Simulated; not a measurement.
C4H6Cl2O2Ti, SMILES `[CH3][Ti-]1([Cl])([Cl])[O]C=CC=[O+]1`. Charge 0, multiplicity 1. Correlated methods include outer-core shells of Ti, which these sets cover unevenly. Scalar relativity is left out up to krypton.

```xyz
15

C    -1.976   -0.024    1.236
Ti    0.004    0.549    1.211
Cl    0.359   -0.304    3.237
Cl    0.216    2.714    1.530
O    -0.389    0.796   -0.774
C     0.145    0.362   -1.825
C     1.236   -0.506   -1.859
C     1.824   -0.907   -0.678
O     1.437   -0.566    0.485
H    -2.374    0.118    2.241
H    -1.992   -1.089    0.979
H    -2.537    0.549    0.498
H    -0.289    0.709   -2.770
H     1.637   -0.839   -2.805
H     2.699   -1.563   -0.706
```

Task: Give the diagnostics of a CCSD(T)/def2-TZVPP run (frozen core). (An estimate is asked.)

Result: The calculation gave: T1 = 0.0231, largest single amplitude 0.048, largest double 0.042, (T) share of the correlation energy 5.0 %, 16 CCSD cycles. The RHF solution is unstable towards an unrestricted one. T1 lies over the customary mark of 0.02 for closed shells; compounds of d metals often pass it without a breakdown.
